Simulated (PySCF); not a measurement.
# Static response to an electric field

Compound: (OMe)2Al-NH-SiH3, C2H10AlNO2Si.
Cartesian coordinates in Å at the PBE0-D3(BJ)/def2-SVP level; atoms count from 1:
```xyz
17
C2H10AlNO2Si angstrom
Al    -0.058    0.496    0.205
O     -1.055   -0.831   -0.059
C     -1.200   -2.138   -0.486
O     -0.715    1.882    0.917
C     -1.967    2.290    1.358
N      1.672    0.582   -0.206
Si     2.744   -0.580   -0.919
H     -2.092   -2.240   -1.130
H     -0.330   -2.501   -1.064
H     -1.334   -2.824    0.370
H     -2.734    1.499    1.268
H     -1.926    2.594    2.419
H     -2.320    3.164    0.782
H      2.105    1.475    0.026
H      3.307   -0.127   -2.232
H      1.963   -1.832   -1.152
H      3.911   -0.907   -0.037
```

Level: CAM-B3LYP/def2-SVPD (PySCF), static field, nuclei fixed, core orbitals frozen in the response. The polarisability tensor in these axes (au):

```
x   98.57 -3.71 -7.13
y   -3.71 90.81  6.41
z   -7.13  6.41 80.17
```

**Question.** Diagonalise the tensor; give its mean and Δα, where Δα² is half the sum of the squared differences of the eigenvalues.

**Answer.** Principal values 75.99, 89.93 and 103.63 au; mean 89.85 au = 13.31 Å³ = 14.81 × 10⁻⁴⁰ C²·m²/J; Δα = 23.94 au (27 % of the mean).

**Question.** What is the dipole moment, and where does it point?

**Answer.** (-0.40, -0.22, 0.03) D, 0.46 D in size, pointing from the negative to the positive side. Measured along this direction, the outermost atoms are H17 and H15 at the negative end and H8 at the positive end.

**Question.** In TDDFT the mean static polarisability is Σ f/ω² over all singlet excitations (ω in hartree). How much of it do the 15 lowest give? Their energies (eV) and oscillator strengths: 5.90, 0.0116; 6.48, 0.0006; 6.77, 0.0097; 6.94, 0.0064; 7.07, 0.0142; 7.51, 0.0141; 7.59, 0.0194; 7.63, 0.1145; 7.89, 0.0020; 7.92, 0.0111; 8.00, 0.1109; 8.02, 0.0105; 8.10, 0.0080; 8.10, 0.0081; 8.12, 0.0052.

**Answer.** They add up to 4.41 au, 4.9 % of the 89.85 au; the largest single term is 1.46 au, from the state at 7.63 eV. Terms in order: 0.25, 0.01, 0.16, 0.10, 0.21, 0.19, 0.25, 1.46, 0.02, 0.13, 1.28, 0.12, 0.09, 0.09, 0.06 au. Higher excitations give the rest. The strengths listed sum to 0.346.

**Question.** Orientational against electronic polarisability at 273 K (dilute gas, rigid molecules)?

**Answer.** In Gaussian units μ²/3kT = 1.84 Å³ against 13.31 Å³, a ratio of 0.14; the Debye molar polarisation (4π/3)N_A(α + μ²/3kT) is 38.2 cm³/mol, leaving out the vibrational part.

**Question.** Find the Langevin capture rate constant for O2+ (31.990 u) meeting this molecule (135.030 u), k = 2.342 × 10⁻⁹ cm³/s × √(α in Å³ / reduced mass in u).

**Answer.** The reduced mass is 25.86 u, so k = 1.68 × 10⁻⁹ cm³/s. The formula leaves out the permanent dipole, which adds to the capture rate.

One conformer (not necessarily the lowest) at the PBE0-D3(BJ)/def2-SVP geometry, without solvent, vibrations or thermal averaging.

Cost: the TDDFT CAM-B3LYP/def2-SVPD run behind this (17 atoms in its input) needed 3.1 min of wall time on one thread of Intel Xeon at 2.5 GHz, with a peak memory of 1.1 GiB. The host was shared with other jobs, which can slow a run.
